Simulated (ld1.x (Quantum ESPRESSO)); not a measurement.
**astatine (At): excitation energies, all-electron against TM**

```json
{
  "Element": "astatine (At)",
  "Generator": "ld1.x (Quantum ESPRESSO) 7.5",
  "Type": "norm-conserving Troullier–Martins (Kleinman–Bylander form)",
  "Functional": "PBE",
  "Relativity": "non-relativistic",
  "Frozen core": "[Xe] 4f14 5d10",
  "Valence charge": "7",
  "Reference configuration": "6s2 6p5",
  "Partial waves": "6s (bound): rc 1.70 bohr; 6p (bound): rc 2.45 bohr; 6d channel at 0.05 Ry: rc 2.20 bohr",
  "Local potential": "all-electron potential smoothed inside 2.10 bohr (lloc = -2)",
  "Core correction": "a·sin(br)/r model core, default radius (core density twice the valence density)"
}
```

Energies are relative to the spin-unpolarised reference configuration 6s2 6p5; without spin polarisation the order of configurations can differ from experiment.

```tsv
valence configuration	charge	ΔE all-electron (eV)	error AE − PS (meV)
6s2 6p4	+1	10.553	+2.1
6s2 6p3	+2	29.143	+5.2
6s2 6p2	+3	56.424	-3.7
6s1 6p6	0	8.278	-6.9
6s1 6p5	+1	19.292	-2.8
```

(1) What are ΔE and the potential's error for 6s2 6p4.5?

(2) What are ΔE and the potential's error for 6s2 6p5.3?

Levels in the configuration 6s2 6p5.3:

```csv
level,all-electron (eV),pseudo (eV)
6s,-12.770,-12.772
6p,-4.688,-4.689
```

## Answers

(1) ΔE = 4.320 eV all-electron; the error (AE − PS) is +0.6 meV.

(2) ΔE = -1.721 eV all-electron; the error (AE − PS) is +0.2 meV.

The run behind this needed 1.1 s on one thread (processor not recorded).
